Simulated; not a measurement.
Neutral meitnerium, configuration [Hg] 5f14 6p4 6d7 7s2 6f2 (a chosen configuration; the ground configuration is not known).

Method: scalar-relativistic Kohn-Sham, PBE, spin-polarised, spherical densities, finite nucleus; open shells are filled with parallel spins first (spin-orbit coupling, left out, can overturn this in heavy ions); Fermi nuclear charge, rms radius 6.02 fm (estimated from 0.836 A^(1/3) + 0.57 fm); computed with a radial shooting solver on a logarithmic mesh with Libxc functionals.

Energy parts (eV):
| part | energy |
|---|---|
| total | -1186009.96 |
| kinetic | 1533989.78 |
| electron-nucleus | -3126680.57 |
| Hartree | 424282.06 |
| exchange-correlation | -17601.23 |

Orbitals (lengths in bohr, moments of r in powers of bohr; r(max) is where P^2 peaks):
| orbital | occ. | eigenvalue (eV) | r(max) |
|---|---|---|---|
| 1s up | 1 | -178492.9 | 0.005670 |
| 1s down | 1 | -178492.8 | 0.005670 |
| 2s up | 1 | -35865.06 | 0.03618 |
| 2s down | 1 | -35864.86 | 0.03618 |
| 2p up | 3 | -27476.32 | 0.03305 |
| 2p down | 3 | -27476.09 | 0.03305 |
| 3s up | 1 | -9548.936 | 0.1043 |
| 3s down | 1 | -9548.803 | 0.1043 |
| 3p up | 3 | -7301.048 | 0.1119 |
| 3p down | 3 | -7300.912 | 0.1119 |
| 3d up | 5 | -5853.730 | 0.09254 |
| 3d down | 5 | -5853.559 | 0.09254 |
| 4s up | 1 | -2694.692 | 0.2311 |
| 4s down | 1 | -2694.459 | 0.2311 |
| 4p up | 3 | -1966.371 | 0.2564 |
| 4p down | 3 | -1966.145 | 0.2564 |
| 4d up | 5 | -1415.165 | 0.2590 |
| 4d down | 5 | -1414.913 | 0.2590 |
| 4f up | 7 | -891.5890 | 0.2189 |
| 4f down | 7 | -891.3486 | 0.2189 |
| 5s up | 1 | -690.5882 | 0.4625 |
| 5s down | 1 | -690.0654 | 0.4625 |
| 5p up | 3 | -450.4711 | 0.5265 |
| 5p down | 3 | -450.0139 | 0.5266 |
| 5d up | 5 | -252.7807 | 0.5807 |
| 5d down | 5 | -252.2408 | 0.5807 |
| 6s up | 1 | -133.2211 | 0.9306 |
| 6s down | 1 | -130.8536 | 0.9267 |
| 5f up | 7 | -71.4019 | 0.6538 |
| 6p up | 3 | -70.8174 | 1.126 |
| 5f down | 7 | -70.2779 | 0.6527 |
| 6p down | 1 | -67.5428 | 1.121 |
| 6d up | 5 | -22.6343 | 1.460 |
| 7s up | 1 | -20.8793 | 2.092 |
| 6d down | 2 | -19.6389 | 1.471 |
| 7s down | 1 | -19.1838 | 2.126 |
| 6f up | 2 | -0.6554 | 8.990 |

The highest occupied level is 6f up at -0.655 eV. The spin density at the nucleus is -50.7 e/bohr^3 (1s -18.2, 2s -1.2, 3s 10.8, 4s 8.3, 5s 9.7, 6s -205.4, 7s 145.3). The electron density at the nucleus is 3.075e+07 e/bohr^3 (large components only). Summed over all electrons, <r^2> = 283.5 bohr^2, which gives a Langevin (diamagnetic) susceptibility term of -225 x 10^-6 cm^3/mol. Spin moment in Bohr magnetons: 7. The density falls to 0.001 e/bohr^3 at r = 4.13 bohr.

Run time: the run behind this took 0.58 s on one thread (processor not recorded).
